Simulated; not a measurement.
Results of a calculation; reference values are marked as such.
Q: Code: a radial shooting solver on a logarithmic mesh with Libxc functionals. Model: scalar-relativistic Kohn-Sham, exchange-only LDA, spin-polarised, spherical densities, finite nucleus; open shells are filled with parallel spins first (spin-orbit coupling, left out, can overturn this in heavy ions); Fermi nuclear charge, rms radius of each element as measured or else 0.836 A^(1/3) + 0.57 fm. Response by self-consistent Sternheimer equations with the Hartree and adiabatic exchange-only LDA kernel, the relativistic mass of each level held fixed and spin-orbit coupling left out. For heavy and open-shell atoms this level of theory can miss by tens of per cent. Rank Ti3+, Lu, U+, Es+, Md2+, Ir+, Lr2+ (NIST ground configurations) by static dipole polarisability, largest first.

A: Lu 229.6, U+ 81.46, Es+ 51.20, Ir+ 24.84, Lr2+ 24.39, Md2+ 9.582, Ti3+ 2.401 bohr^3.

Run times: 7 timed runs behind this took 0.72 to 7 s of wall time each (median 2.8 s), on one thread (processor not recorded).
